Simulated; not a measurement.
Pa34+, 57 electrons, occupied as [Kr] 4d10 4f11.

All-electron calculation, scalar-relativistic Kohn-Sham, BLYP, spin-polarised, spherical densities, finite nucleus; open shells are filled with parallel spins first (spin-orbit coupling, left out, can overturn this in heavy ions); Fermi nuclear charge, rms radius 5.6995 fm. Program: a radial shooting solver on a logarithmic mesh with Libxc functionals.

Energy parts (eV):
| part | energy |
|---|---|
| total | -724042.57 |
| kinetic | 848965.85 |
| electron-nucleus | -1764134.28 |
| Hartree | 202548.91 |
| exchange-correlation | -11423.03 |

Orbitals (lengths in bohr, moments of r in powers of bohr):
| orbital | occ. | eigenvalue (eV) | <1/r> | <r> | <r^4> | <r^2> |
|---|---|---|---|---|---|---|
| 1s down | 1 | -114039.6 | 120.2 | 0.01388 | 2.077e-07 | 0.0002701 |
| 1s up | 1 | -114039.6 | 120.2 | 0.01388 | 2.077e-07 | 0.0002701 |
| 2s up | 1 | -22151.21 | 28.34 | 0.05825 | 0.00002856 | 0.004038 |
| 2s down | 1 | -22151.06 | 28.34 | 0.05825 | 0.00002855 | 0.004038 |
| 2p up | 3 | -18672.42 | 23.83 | 0.05410 | 0.00002567 | 0.003587 |
| 2p down | 3 | -18672.29 | 23.83 | 0.05410 | 0.00002567 | 0.003587 |
| 3s up | 1 | -6392.811 | 10.48 | 0.1500 | 0.0009999 | 0.02577 |
| 3s down | 1 | -6388.935 | 10.49 | 0.1500 | 0.0009984 | 0.02575 |
| 3p up | 3 | -5422.409 | 9.207 | 0.1538 | 0.001177 | 0.02746 |
| 3p down | 3 | -5418.327 | 9.212 | 0.1538 | 0.001175 | 0.02744 |
| 3d up | 5 | -4566.971 | 8.555 | 0.1398 | 0.0009030 | 0.02280 |
| 3d down | 5 | -4563.810 | 8.560 | 0.1397 | 0.0009006 | 0.02278 |
| 4s up | 1 | -2385.510 | 4.667 | 0.3197 | 0.01876 | 0.1151 |
| 4s down | 1 | -2379.769 | 4.663 | 0.3199 | 0.01880 | 0.1153 |
| 4p up | 3 | -2059.147 | 4.152 | 0.3409 | 0.02485 | 0.1316 |
| 4p down | 3 | -2053.789 | 4.147 | 0.3411 | 0.02492 | 0.1318 |
| 4d up | 5 | -1729.541 | 3.796 | 0.3484 | 0.02895 | 0.1391 |
| 4d down | 5 | -1724.248 | 3.791 | 0.3488 | 0.02907 | 0.1393 |
| 4f up | 7 | -1387.306 | 3.504 | 0.3338 | 0.02717 | 0.1281 |
| 4f down | 4 | -1381.285 | 3.500 | 0.3344 | 0.02740 | 0.1286 |

The highest occupied level is 4f down at -1381.3 eV. The spin density at the nucleus is -49.12 e/bohr^3 (1s 0.13, 2s -10.41, 3s -93.53, 4s 54.70). The electron density at the nucleus is 6.29e+06 e/bohr^3 (large components only). The density falls to 0.001 e/bohr^3 at r = 1.08 bohr. For comparison, the ionisation energy in NIST's Atomic Spectra Database is 1370 eV (theoretical). In exact Kohn-Sham theory the highest level is minus the ionisation energy, but local and semilocal functionals leave it too shallow, through self-interaction and a potential that decays too fast; potentials with the right tail come closer. Summed over all electrons, <r^2> = 4.298 bohr^2, which gives a Langevin (diamagnetic) susceptibility term of -3.4 x 10^-6 cm^3/mol. Spin moment in Bohr magnetons: 3.

The run behind this took 0.2 s of wall time on one thread (processor not recorded).
